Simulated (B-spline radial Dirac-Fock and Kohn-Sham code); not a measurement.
M4 emission of At²⁺

System: astatine as At²⁺ in the configuration [Xe] 4f14 5d10 6s2 6p3.

The run's input, task.json:

```json
{"items": [{
  "Z": 85,
  "q": 2,
  "cfg": [[1, 0, 2], [2, 0, 2], [2, 1, 6], [3, 0, 2], [3, 1, 6], [3, 2, 10], [4, 0, 2], [4, 1, 6], [4, 2, 10], [4, 3, 14], [5, 0, 2], [5, 1, 6], [5, 2, 10], [6, 0, 2], [6, 1, 3]],
  "A": 210,
  "rrms": 5.5391,
  "do": ["binding", "quiet", "decay"],
  "holes": ["K", "L1", "L2", "L3", "M1", "M2", "M3", "M4", "M5", "N1", "N2", "N3", "N4", "N5", "N6", "N7"]
}]}
```

Run with: `python xray_run.py task.json out`

Calculated with a radial B-spline solver, using a relativistic independent-particle model: LDA orbitals of the hole state, radiative multipoles to third order, Auger rates from the Coulomb interaction with a continuum orbital, Dirac-Fock energies.

| line | multipole | energy (eV) | rate (s⁻¹) | share (%) |
| --- | --- | --- | --- | --- |
| Mζ2 (M4-N2) | E1 | 1997.9 | 6.31e+12 | 3.96 |
| M4-N3 | E1 | 2145.1 | 6.27e+11 | 0.394 |
| Mβ (M4-N6) | E1 | 2697.7 | 1.51e+14 | 94.7 |
| M4-O2 | E1 | – | 1.30e+12 | 0.814 |
| M4-O3 | E1 | 2786.3 | 1.28e+11 | 0.0802 |
| M4-P2 | E1 | 2901.8 | 9.66e+10 | 0.0606 |

The listed lines hold 100.0 % of the radiative rate. A dash stands for an energy that rests on an unreliable hole state. The radiative width is 0.105 eV in the length form and 0.106 eV in the velocity form; the two differ because the transition energies are not eigenvalue differences of the potential that gave the orbitals.
